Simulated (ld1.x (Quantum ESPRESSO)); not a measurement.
Transferability test, ultrasoft potential for Zn (Z = 30)

Zn, ultrasoft, made with ld1.x (Quantum ESPRESSO) 7.5 (PBE, scalar-relativistic). Core [Ar], reference 3d10 4s2 4p0. Waves: 4s (bound): rcut 1.35, rcutus 1.85 bohr; 4s channel at 1.85 Ry: rcut 1.35, rcutus 1.85 bohr; 4p (bound, empty): rcut 1.70, rcutus 2.35 bohr; 4p channel at 3.3 Ry: rcut 1.70, rcutus 2.35 bohr; 3d (bound): rcut 0.90, rcutus 1.00 bohr; 3d channel at 2.65 Ry: rcut 0.90, rcutus 1.00 bohr. Local part: all-electron potential smoothed inside 1.50 bohr (lloc = -1). Core correction: Bessel-smoothed model core, default radius (core density twice the valence density). Augmentation charge: PSQ, radius 1.05 bohr.

Energies are relative to the spin-unpolarised reference configuration 3d10 4s2 4p0; without spin polarisation the order of configurations can differ from experiment.

| valence configuration | charge | ΔE all-electron (eV) | error AE − PS (meV) |
| --- | --- | --- | --- |
| 3d10 4s1 4p0 | +1 | 9.888 | -1.4 |
| 3d10 4s0 4p0 | +2 | 28.331 | -3.5 |
| 3d9 4s0 4p0 | +3 | 68.865 | -193 |
| 3d9 4s2 4p1 | 0 | 12.244 | -111 |
| 3d10 4s1 4p1 | 0 | 5.086 | -0.5 |
| 3d10 4s0 4p2 | 0 | 10.558 | -0.8 |
| 3d10 4s1.5 4p0 | +0.5 | 3.941 | -0.5 |

Levels in the configuration 3d10 4s1.5 4p0:

| level | all-electron (eV) | pseudo (eV) |
| --- | --- | --- |
| 3d | -14.739 | -14.735 |
| 4s | -9.840 | -9.840 |

The calculation behind this needed 1.3 s (wall time) on one thread (processor not recorded).
